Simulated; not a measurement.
The same path of C2H7B + H4Si (15 atoms, charge 0, multiplicity 1) was run twice with different band settings. Lost on the way: B1–C2, H6–Si7. Made: B1–Si7, C2–H6.

Computed with RKS B3LYP/def2-SVP.

Relaxed end points:

```xyz
15
Properties=species:S:1:pos:R:3
B 0.930 -0.295 1.119
C 0.823 -1.452 0.077
C 1.101 -1.152 -1.399
H 0.455 -0.422 2.224
H 1.607 0.684 0.898
H -0.964 0.933 0.456
Si -1.994 2.007 0.352
H 1.622 -2.124 0.482
H -0.098 -2.047 0.207
H 0.303 -0.526 -1.831
H 1.162 -2.069 -2.008
H 2.048 -0.601 -1.526
H -2.632 1.935 -0.993
H -1.340 3.332 0.532
H -3.022 1.798 1.410
```

```xyz
15
Properties=species:S:1:pos:R:3
B 0.239 1.062 1.384
C 0.441 -1.530 -0.141
C 0.893 -1.318 -1.583
H 0.224 0.442 2.419
H 1.312 1.273 0.877
H -0.128 -0.650 0.232
Si -1.437 1.940 0.671
H 1.289 -1.692 0.541
H -0.243 -2.387 -0.039
H 0.038 -1.148 -2.256
H 1.440 -2.198 -1.959
H 1.564 -0.448 -1.672
H -1.413 2.167 -0.807
H -1.524 3.288 1.328
H -2.694 1.200 1.005
```

Common settings: movable images 7; spring 5.0 eV/Å²; start path through a guess of the saddle point; force threshold 0.05 eV/Å; iteration limit 60; end points relaxed.

| run | climbing image | optimiser |
| --- | --- | --- |
| 1 | yes | quadratic models (default) |
| 2 | from the first iteration | fire |

What does each run give, and how far can it be trusted?

Run 1: converged after 17 iterations, highest image 0.832 eV above the first end. A vibrational analysis at the climbing image gives one clearly imaginary mode, 967i cm⁻¹: a first-order saddle point.
Run 2: converged after 55 iterations, highest image 0.895 eV above the first end. The order of the stationary point at the top wasn't checked.
The orbitals stay closed-shell, which can raise the energy where a bond breaks towards radicals; this wasn't checked here.

Wall times: B3LYP/def2-SVP relaxation (2 runs, 15 atoms), 17 s each; B3LYP/def2-SVP vibrational analysis, 1.8 min; B3LYP/def2-SVP path search (2 runs, 15 atoms), 3.1 to 9.2 min each. They ran on 2 threads of Intel Xeon 6975P-C (Granite Rapids). Launch command: `dft run input.yaml --threads 2 --pin off --max-ram 3072MiB --backend cpu --events-out ev --progress --plain --runs-dir out`. The times give a sense of scale, and aren't a controlled comparison. The hosts were shared with other jobs. The program was a development build.
